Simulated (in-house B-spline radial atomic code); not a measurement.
Configurations of At IV (At3+), with energies counted from [Xe] 4f14 5d10 6s2 (6p1/2)2. All numbers are computed (Dirac-Hartree-Fock, average of each configuration as written; Fermi nucleus of rms radius 5.53912 fm) with an all-electron radial atomic-structure program (B-spline basis), not measured. Energies include first-order Breit, QED and recoil terms.

Occupations are held fixed; configurations that lie above the ionisation limit could autoionise.

| configuration | E - E(ref) (eV) | highest orbital | its <r> (bohr) |
| --- | --- | --- | --- |
| [Xe] 4f14 5d10 6s2 (6p1/2)1 (10f7/2)1 | 35.662 | 10f7/2 | 25.96 |
| [Xe] 4f14 5d10 6s2 (6p3/2)1 10s1 | 37.578 | 10s1/2 | 14.79 |
| [Xe] 4f14 5d10 6s1 (6p1/2)2 (9g7/2)1 | 48.145 | 9g7/2 | 27.64 |
| [Xe] 4f14 5d10 6s1 (6p3/2)2 (9f7/2)1 | 55.47 | 9f7/2 | 19.65 |
| [Xe] (4f5/2)5 (4f7/2)8 5d10 6s2 (6p1/2)2 (6p3/2)1 | 207.45 | 6p3/2 | 2.257 |
| [Xe] (4f5/2)6 (4f7/2)7 5d10 6s2 (6p1/2)2 (9g7/2)1 | 235.49 | 9g7/2 | 27.63 |
| [Xe] (4f5/2)6 (4f7/2)7 5d10 6s2 (6p1/2)1 (6p3/2)1 (9d3/2)1 | 236.91 | 9d3/2 | 14.06 |

Order these further configurations by energy, lowest first.
A. [Xe] 4f14 (5d3/2)4 (5d5/2)5 6s2 (6p3/2)2 (7d3/2)1
B. [Kr] 4d10 4f14 5s2 (5p1/2)2 (5p3/2)3 5d10 6s2 (6p1/2)2 (8d3/2)1
C. [Xe] 4f14 5d10 6s2 (6p1/2)1 (6p3/2)1
D. [Xe] 4f14 5d10 6s1 (6p1/2)2 (6g7/2)1
E. [Xe] (4f5/2)5 (4f7/2)8 5d10 6s2 (6p1/2)1 (6p3/2)1 (9f7/2)1

C (3.4612 eV), D (44.764 eV), A (72.032 eV), B (147.55 eV), E (244.84 eV).

How far above the reference does [Xe] 4f14 5d10 6s2 (6p3/2)1 (9g9/2)1 lie?

40.42 eV; its least bound orbital is 9g9/2 with <r> = 27.65 bohr.

How far above the reference does [Kr] 4d10 4f14 5s2 (5p1/2)2 (5p3/2)3 5d10 6s2 (6p1/2)2 (7f7/2)1 lie?

148.25 eV; its least bound orbital is 7f7/2 with <r> = 9.752 bohr.

Time and hardware: 15 timed runs behind this needed 2 to 4.9 s of wall time each (median 2.5 s), on one thread (processor not recorded).
